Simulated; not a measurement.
Reactions of `C#COCC`.

Program: an electronic-structure code. Geometries: PBE0-D4/def2-TZVP. ΔE: electronic, gas phase. CCSD(T)/CBS is the MP2 limit (def2-TZVPP, def2-QZVPP) plus CCSD(T) − MP2 in def2-TZVPP, frozen cores. This one scheme is used for every species. DFT in def2-TZVPP. Triplets are unrestricted, without spin–orbit coupling. For Br, Ga outer-core shells are correlated without core-valence functions, which leaves a few kJ/mol of doubt a bond. Scalar relativity is left out up to krypton. Each species was taken in one conformer, which may not be the lowest.

```
                                                                  reaction  MP2/CBS(def2) (kJ/mol)  r2SCAN-D4 (kJ/mol)  PBE-D4 (kJ/mol)  ωB97X-V (kJ/mol)
                                    `C#COCC` → `C#COC` + `[CH2]` (triplet)                     464                 429              456               461
                      `C#COCC` + `[SiH]O[SiH3]` → `CC[Si]O[SiH3]` + `C#CO`                     -69                 -63              -65               -57
                                     `C#COCC` + `O=CO` → `C#COC=O` + `CCO`                      44                  47               45                47
                                                     `C#COCC` → `C1=COCC1`                    -156                -166             -167              -169
`C#COCC` + `[OH][Ga]([Br])[O][SiH3]` → `C[O][Ga]([Br])[O][SiH3]` + `C#COC`                      82                  74               72                71
                                           `C#COCC` + H–F → `C#COCF` + CH₄                      48                  25               28                26
                                                      `C#COCC` → `C=CCC=O`                    -143                -153             -154              -154
                                     `C#COCC` + `CCCS` → `CCCSCC` + `C#CO`                     -32                 -21              -24               -20
                                                     `C#COCC` → `C1=CCOC1`                    -141                -149             -148              -155
                                                    `C#COCC` → `C=C/C=C\O`                    -133                -150             -151              -132
```

(1) Give the CCSD(T)/CBS values in the same order. (Best estimate.)

Largest T1 diagnostic: 0.016, for `O=CO`.

## Answers

(1) Computed: 450, -64, 43, -160, 76, 40, -152, -26, -146, -140 kJ/mol.

Wall-clock times of runs on species here (2 to 18 atoms): PBE-D4/def2-TZVPP single point (20 runs), 0.2 to 6 s each on 2 to 4 threads, plus one NVIDIA H100 GPU for 2 of the runs; wB97X-V/def2-TZVPP single point (20 runs), 0.4 to 16 s each on 2 to 4 threads, plus one NVIDIA H100 GPU for 2 of the runs; MP2/def2-QZVPP single point (12 runs), 3.9 to 25 s each on 2 to 4 threads, plus one NVIDIA H100 GPU for 3 of the runs; PBE0-D4/def2-TZVP vibrational analysis (12 runs), 1.2 s to 2.3 min each on 2 to 4 threads, plus one NVIDIA H100 GPU for one of the runs. They ran on various AMD EPYC, Arm Neoverse and Intel Xeon processors (where recorded). Some hosts and some GPUs were shared, so the times are rough. The program was a development build.
